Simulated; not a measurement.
Ligand exchange: Cd(CH3)F + CH8OSi2 → Cd(CH3)(OH) + CH7FSi2

Gas-phase species: Cd(CH3)F, singlet; CH8OSi2 `C[SiH2][SiH2]O`, singlet; Cd(CH3)(OH), singlet; CH7FSi2 `C[SiH2][SiH2]F`, singlet. The partners trade F for OH: Cd–F and Si–OH bonds give way to Cd–OH and Si–F.

Shapes, held fixed at every level: PBE0-D4/def2-TZVP. Flexible molecules stand in one conformer, not always the lowest. Programs: an electronic-structure code. Electronic energies: no zero-point or thermal term.

| level | kind | ΔE (kJ/mol) | less CCSD(T)/def2-TZVPP |
| --- | --- | --- | --- |
| PBE-D4/def2-TZVPP | GGA | -0.5 | +6.7 |
| B3LYP-D4/def2-TZVPP | global hybrid | -1.2 | +6.0 |
| PBE0-D4/def2-TZVPP | global hybrid | +0.1 | +7.3 |
| wB97M-V/def2-TZVPP | range-separated hybrid | -1.4 | +5.8 |
| B2PLYP/def2-TZVPP | double hybrid | -5.0 | +2.2 |
| MP2/def2-TZVPP | perturbation theory | -10.9 | -3.7 |
| CCSD/def2-TZVPP | coupled cluster or CI | -6.0 | +1.2 |
| CCSD(T)/def2-TZVPP | coupled cluster or CI | -7.2 | 0.0 |

The highest level, CCSD(T)/def2-TZVPP, gives ΔE = -7.2 kJ/mol; the levels span -10.9 to +0.1. They disagree on the sign: 1 of 8 are positive. The column of differences is taken from that level and isn't an error. No measured value is set beside it here. For atoms past krypton def2 sets carry core potentials with scalar relativity. Outer-core shells of Cd are correlated, in sets that cover them unevenly.

Cost: 26 timed runs behind this (inputs of 6 to 12 atoms) took 1.2 s to 1.8 min of wall time each (median 4 s), on 2 to 4 threads of AMD EPYC 7B13 or Arm Neoverse V2 (where recorded). Of these: PBE0-D4/def2-TZVPP single point (4 runs), 1.2 to 3.4 s each; CCSD(T)/def2-TZVPP single point (4 runs), 56 s to 1.8 min each. Each time covers all that its run computed. Some hosts were shared, so the times are rough. The program was a development build.
